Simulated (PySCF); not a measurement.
Computed with PBE0-D3(BJ)/def2-TZVP // PBE0-D3(BJ)/def2-SVP (PySCF). All species are isolated molecules in the gas phase. 

Reference species (SMILES): `O=S1(=O)C=Cc2c1cccc2` (neutral, multiplicity 1).

```
Property        Result
-------------  -------
HOMO–LUMO gap  5.12 eV
dipole moment   5.23 D
```

Changed species: `C1=Cc2ccccc2[SiH2]1` (E = [SiH2]; the reference has E = S(=O)(=O)).

What does the change do to the HOMO–LUMO gap and dipole moment?

the HOMO–LUMO gap increases by 0.04 eV, to 5.16 eV; the dipole moment falls by 4.50 D, to 0.73 D.
